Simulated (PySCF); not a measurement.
The metal is changed in [M(H2O)6]3+. Isolated molecules, 0 K electronic values unless said otherwise. One relaxed conformer stands for each flexible species; it need not be the lowest. Multiplicities are imposed; where one is given, others were not computed.

The LUMO from two functionals at the same geometries (r2SCAN-D4/def2-SVP), both in PySCF: PBE-D3(BJ)/def2-TZVP and B3LYP-D3(BJ)/def2-TZVP. B3LYP has the VWN-RPA correlation part, as in Gaussian. 

```json
[
 {"species": "M = Sc, multiplicity 1", "B3LYP-D3(BJ)/def2-TZVP (eV)": "-15.28"},
 {"species": "M = Rh, multiplicity 1", "B3LYP-D3(BJ)/def2-TZVP (eV)": "-17.02"},
 {"species": "M = Ir, multiplicity 1", "B3LYP-D3(BJ)/def2-TZVP (eV)": "-15.68"}
]
```

Problem. What does PBE-D3(BJ)/def2-TZVP give for each?

Solution. 
- M = Sc, multiplicity 1: -16.13
- M = Rh, multiplicity 1: -17.81
- M = Ir, multiplicity 1: -16.56
Over these rows, drawn at random from the members with no instability flagged (it was tested for open shells, ions and some series alone), PBE minus B3LYP-D3(BJ): mean -0.84 eV, from -0.89 eV to -0.79 eV.
